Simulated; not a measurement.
Results of a calculation; reference values are marked as such.
Species: Se IV. Configuration: [Ar] 3d10 4s2 4p1.

Code: a radial shooting solver on a logarithmic mesh with Libxc functionals. Model: Dirac Kohn-Sham, PBE, spin-unpolarised, spherical densities, point nucleus; open shells fill j = l - 1/2 first.

Energy parts (eV):
total: -66065.008
kinetic: 67653.120
electron-nucleus: -158404.409
Hartree: 27050.841
exchange-correlation: -2364.559

Orbitals (lengths in bohr, moments of r in powers of bohr; <r^-3> diverges for s and p1/2; r(90%) holds 90 % of the orbital's charge):
orbital  occ.  eigenvalue (eV)  r(90%)  <r^-3>   <1/r>     <r^2>  small-component weight
1s1/2       2        -12538.14  0.0788       -   34.56  0.002616                1.52e-02
2s1/2       2        -1643.108   0.303       -   7.685   0.04521                2.98e-03
2p1/2       2        -1477.833   0.276       -   7.651   0.03486                2.97e-03
2p3/2       4        -1436.063   0.281    1178   7.414   0.03631                2.91e-03
3s1/2       2        -249.7648   0.855       -   2.500    0.3789                7.06e-04
3p1/2       2        -193.2190   0.891       -   2.380    0.3973                6.55e-04
3p3/2       4        -187.3378   0.906   167.3   2.323    0.4116                6.37e-04
3d3/2       4         -89.8553    1.03   20.52   2.047    0.4851                5.16e-04
3d5/2       6         -88.9548    1.04   19.88   2.033    0.4916                5.11e-04
4s1/2       2         -49.2534    2.40       -  0.8088     3.043                1.18e-04
4p1/2       1         -36.7567    2.76       -  0.7019     3.966                9.28e-05
4p3/2       0         -36.1654    2.80   16.96  0.6907     4.075                9.08e-05

The highest occupied level is 4p1/2 at -36.757 eV. The density falls to 0.001 e/bohr^3 at r = 3.27 bohr. For comparison, the ionisation energy in NIST's Atomic Spectra Database is 42.947 eV (measured). In exact Kohn-Sham theory the highest level is minus the ionisation energy, but local and semilocal functionals leave it too shallow, through self-interaction and a potential that decays too fast; potentials with the right tail come closer. Summed over all electrons, <r^2> = 18.45 bohr^2, which gives a Langevin (diamagnetic) susceptibility term of -14.6 x 10^-6 cm^3/mol.

Beside tabulated values, note that spin-unpolarised runs miss the spin-polarisation part of the exchange energy of open shells.

The calculation behind this took 0.1 s of wall time on one thread of Arm Neoverse V2. The host was shared, so the time is rough.
